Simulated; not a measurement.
All-electron atom: the fermium ion Fm31+ in [Xe] 4f14 5d1. Calculated with a radial shooting solver on a logarithmic mesh with Libxc functionals: Dirac Kohn-Sham, PBE, spin-unpolarised, spherical densities, finite nucleus; open shells fill j = l - 1/2 first; Fermi nuclear charge, rms radius 5.89 fm (estimated from 0.836 A^(1/3) + 0.57 fm).

Normalised radial functions P(r) = r R(r) (large component), r in bohr:

r            5d3/2    5d5/2
0.0007413   0.0001   0.0000
0.001106    0.0002   0.0000
0.001637    0.0004   0.0001
0.002442    0.0010   0.0004
0.003613    0.0025   0.0011
0.005348    0.0060   0.0032
0.007978    0.0152   0.0094
0.01181     0.0371   0.0261
0.01747     0.0877   0.0678
0.02607     0.1965   0.1643
0.03858     0.3826   0.3411
0.05755     0.6081   0.5764
0.08517     0.6400   0.6557
0.126       0.1483   0.2287
0.188      -0.7223  -0.6505
0.2783     -0.7662  -0.8196
0.4118      0.5718   0.4446
0.6144      1.5280   1.5079
0.9093      0.8236   0.8763
1.356       0.1091   0.1248
2.007       0.0024   0.0030

5d3/2: eigenvalue -928.10 eV, 2 radial nodes at r = 0.135, 0.358 bohr, <r> = 0.627 bohr, 90 % of the charge inside 0.887 bohr. 5d5/2 (empty): eigenvalue -907.13 eV, 2 radial nodes at r = 0.141, 0.369 bohr, <r> = 0.642 bohr, 90 % of the charge inside 0.907 bohr.

The run behind this took 0.15 s (wall time) on one thread (processor not recorded).
